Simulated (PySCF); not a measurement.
**Pu⁸²⁺ (plutonium, charge +82) across methods**

[Ne] 3s2, closed-shell 1S. Calculation: PySCF 2.14, in an even-tempered Gaussian basis (16 s from 31 bohr⁻², ratio 2.5; 10 p from 40 bohr⁻², ratio 2.5; 4 d from 140 bohr⁻², ratio 2.7; 4 f from 220 bohr⁻², ratio 2.7); no relativity, point nucleus.

| method | E (hartree) | mean ε 2s (eV) | mean ε 2p (eV) | mean ε 3s (eV) | Σ⟨r²⟩ (bohr²) | ⟨S²⟩ |
| --- | --- | --- | --- | --- | --- | --- |
| TPSS | -17681.39 | -25855.7 | -25378.8 | -10994.4 | 0.08836 | 0.000 |
| PBE0 | -17680.61 | -25908.4 | -25427.9 | -11008.3 | 0.08835 | 0.000 |
| UHF | -17680.84755 | -26101.0 | -25585.1 | -11049.6 | 0.08839 | 0.000 |
| r2SCAN | -17681.05 | -25878.2 | -25400.9 | -10994.6 | 0.08841 | 0.000 |
| M06-2X | -17681.39 | -25957.3 | -25483.0 | -11021.5 | 0.08838 | 0.000 |
| PBE | -17680.36 | -25843.6 | -25374.9 | -10994.1 | 0.08834 | 0.000 |

(1) Estimate the same row for LDA.

A non-relativistic calculation at this Z misses sizeable relativistic shifts. Spin-orbit coupling, which splits the p, d and f shells strongly at this Z, is absent.

Results:

(1) E (hartree) = -17669.87; mean ε 2s (eV) = -25830.6; mean ε 2p (eV) = -25367.2; mean ε 3s (eV) = -10991.5; Σ⟨r²⟩ (bohr²) = 0.08838; ⟨S²⟩ = 0.000.
